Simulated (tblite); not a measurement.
Input of a run (GFN2-xTB geometry optimisation, gas phase (tblite 0.8.0)), started from a force field or distance geometry:
```
{"job": {"kind": "relax", "xc": "GFN2-xTB", "basis": "xTB"}, "charge": 0, "multiplicity": 1}
F     -3.598700     0.241900     1.062900
C     -3.039800     0.778500    -0.091400
Si    -2.104400    -0.541600    -1.004100
N     -0.529600    -0.921700    -0.335800
Si     0.620800     0.425800    -0.329800
F      1.017000     0.954300    -1.882900
N      2.075400    -0.151400     0.544300
Si     3.541700    -0.166000    -0.457200
H     -3.887800     1.084500    -0.725000
H     -2.440100     1.656900     0.181400
H     -2.075600    -0.162600    -2.418400
H     -2.936000    -1.771400    -0.922700
H     -0.597400    -1.359100     0.621400
H      0.107400     1.571800     0.442200
H      1.905800    -1.137400     0.871100
H      4.681200     0.059700     0.451200
H      3.768900    -1.472200    -1.114600
H      3.482100     0.916200    -1.433800
```

Output (eV, eV/Å):
```
step      E/eV     max force
  0    -758.26597    2.024
  1    -758.49675    1.573
  2    -758.68103    1.044
  3    -758.74895    0.754
  4    -758.80747    0.562
  5    -758.84419    0.677
  6    -758.89373    0.632
  7    -758.92362    0.451
  8    -758.94765    0.333
  9    -758.96492    0.332
 10    -758.98237    0.371
 11    -758.99909    0.323
 12    -759.01380    0.246
 13    -759.02356    0.186
 14    -759.02900    0.160
 15    -759.03274    0.137
 16    -759.03616    0.142
 17    -759.03978    0.136
 18    -759.04324    0.144
 19    -759.04579    0.119
 20    -759.04728    0.138
 21    -759.04864    0.126
 22    -759.05046    0.139
 23    -759.05334    0.114
 24    -759.05494    0.090
 25    -759.05600    0.059
 26    -759.05669    0.084
 27    -759.05760    0.106
 28    -759.05873    0.107
 29    -759.05995    0.076
 30    -759.06105    0.082
 31    -759.06213    0.102
 32    -759.06337    0.144
 33    -759.06458    0.124
 34    -759.06544    0.069
 35    -759.06599    0.065
 36    -759.06648    0.076
 37    -759.06708    0.107
 38    -759.06772    0.097
 39    -759.06825    0.063
 40    -759.06861    0.061
 41    -759.06887    0.042
 42    -759.06910    0.044
 43    -759.06929    0.032
 44    -759.06947    0.035
 45    -759.06974    0.053
 46    -759.07016    0.065
 47    -759.07067    0.056
 48    -759.07109    0.042
 49    -759.07135    0.037
 50    -759.07156    0.036
 51    -759.07189    0.049
 52    -759.07241    0.057
 53    -759.07296    0.054
 54    -759.07332    0.040
 55    -759.07358    0.036
 56    -759.07377    0.044
 57    -759.07399    0.035
 58    -759.07429    0.037
 59    -759.07447    0.032
 60    -759.07463    0.030
 61    -759.07484    0.039
 62    -759.07514    0.039
 63    -759.07546    0.040
 64    -759.07566    0.027
 65    -759.07582    0.039
 66    -759.07600    0.043
 67    -759.07628    0.046
 68    -759.07650    0.039
 69    -759.07667    0.031
 70    -759.07678    0.027
 71    -759.07692    0.030
 72    -759.07713    0.038
 73    -759.07738    0.037
 74    -759.07756    0.033
 75    -759.07770    0.034
 76    -759.07791    0.036
 77    -759.07817    0.044
 78    -759.07843    0.086
 79    -759.07874    0.050
 80    -759.07906    0.036
 81    -759.07926    0.028
 82    -759.07941    0.028
 83    -759.07959    0.027
 84    -759.07975    0.025
 85    -759.07988    0.026
 86    -759.08001    0.024
 87    -759.08014    0.024
 88    -759.08027    0.024
 89    -759.08041    0.021
 90    -759.08054    0.028
 91    -759.08064    0.024
 92    -759.08071    0.017
 93    -759.08077    0.014
 94    -759.08089    0.021
 95    -759.08104    0.029
 96    -759.08125    0.029
 97    -759.08141    0.024
 98    -759.08151    0.023
 99    -759.08160    0.021
100    -759.08173    0.028
101    -759.08199    0.040
102    -759.08235    0.043
103    -759.08265    0.033
104    -759.08279    0.020
105    -759.08285    0.024
106    -759.08293    0.023
107    -759.08305    0.023
108    -759.08352    0.034
109    -759.08371    0.021
110    -759.08379    0.022
111    -759.08385    0.022
112    -759.08398    0.021
113    -759.08418    0.026
114    -759.08438    0.022
115    -759.08450    0.018
116    -759.08456    0.016
117    -759.08460    0.020
118    -759.08467    0.023
119    -759.08494    0.031
120    -759.08514    0.038
121    -759.08535    0.029
122    -759.08545    0.022
123    -759.08552    0.024
124    -759.08562    0.025
125    -759.08579    0.040
126    -759.08604    0.052
127    -759.08634    0.052
128    -759.08665    0.042
129    -759.08691    0.057
130    -759.08742    0.046
131    -759.08802    0.070
132    -759.08841    0.125
133    -759.08889    0.054
134    -759.08949    0.046
135    -759.09022    0.072
136    -759.09089    0.094
137    -759.09206    0.138
138    -759.09326    0.167
139    -759.09486    0.086
140    -759.09639    0.085
141    -759.09815    0.095
142    -759.09896    0.073
143    -759.10006    0.062
144    -759.10143    0.082
145    -759.10238    0.083
146    -759.10387    0.130
147    -759.10526    0.095
148    -759.10679    0.113
149    -759.10783    0.101
150    -759.10945    0.134
151    -759.11076    0.074
152    -759.11179    0.131
153    -759.11291    0.087
154    -759.11421    0.109
155    -759.11534    0.099
156    -759.11592    0.053
157    -759.11635    0.059
158    -759.11678    0.050
159    -759.11726    0.055
160    -759.11782    0.075
161    -759.11843    0.086
162    -759.11920    0.088
163    -759.12014    0.071
164    -759.12066    0.084
165    -759.12123    0.055
166    -759.12186    0.057
167    -759.12238    0.067
168    -759.12302    0.070
169    -759.12352    0.060
170    -759.12390    0.083
171    -759.12430    0.076
172    -759.12471    0.056
173    -759.12499    0.037
174    -759.12518    0.055
175    -759.12554    0.046
176    -759.12584    0.043
177    -759.12622    0.048
178    -759.12642    0.035
179    -759.12659    0.027
180    -759.12670    0.028
181    -759.12678    0.019
182    -759.12686    0.025
183    -759.12697    0.023
184    -759.12715    0.022
185    -759.12730    0.019
186    -759.12739    0.015
187    -759.12746    0.018
188    -759.12752    0.017
189    -759.12759    0.015
190    -759.12763    0.009
```

Q: Summarise the run.

A: The energy falls by 0.862 eV over 190 L-BFGS steps, the largest force on an atom goes from 2.02 to 0.009 eV/Å, and the atoms move by 0.893 Å rms after alignment. Among the bonds, Si5–F6 and Si5–N7 change most and about equally (-0.075 Å). Bonds longer at the end by more than 0.005 Å: 2 of 17; shorter: 14. Among the angles that change most is Si3–N4–Si5, from 114.8° to 130.0°. Among the dihedrals that turn most is H15–N7–Si8–H17, from 28° to 136°. The energy never rose by more than 1e-5 eV on the way. The first step brought 27 % of the lowering.

Q: What are the final bond lengths?

A: F1–C2 1.382 Å, C2–Si3 1.910 Å, Si3–N4 1.723 Å, N4–Si5 1.729 Å, Si5–F6 1.613 Å, Si5–N7 1.718 Å, N7–Si8 1.738 Å, C2–H9 1.092 Å, C2–H10 1.092 Å, Si3–H11 1.469 Å, Si3–H12 1.465 Å, N4–H13 1.008 Å, Si5–H14 1.447 Å, N7–H15 1.006 Å, Si8–H16 1.465 Å, Si8–H17 1.460 Å, Si8–H18 1.466 Å. Numbering counts from 1 in the input's order; the species is `FC[SiH2]N[Si@H](F)N[SiH3]`.

Its lowest GFN2-xTB frequency is 10i cm⁻¹, too small to tell a flat minimum from a shallow saddle. One conformer, not necessarily the lowest. 3 starts were optimised and ended at 0.00, 0.82 and 0.83 kcal/mol (GFN2-xTB); the lowest of these is shown.

The numbers are calculated, not measured.

Wall times with 18 atoms in the input: GFN2-xTB harmonic vibrations run, 1.5 s; GFN2-xTB geometry optimisation, 3 s. They ran on one thread of Arm Neoverse N1. Each time covers all that its run computed. The hosts were shared, so the times are rough.
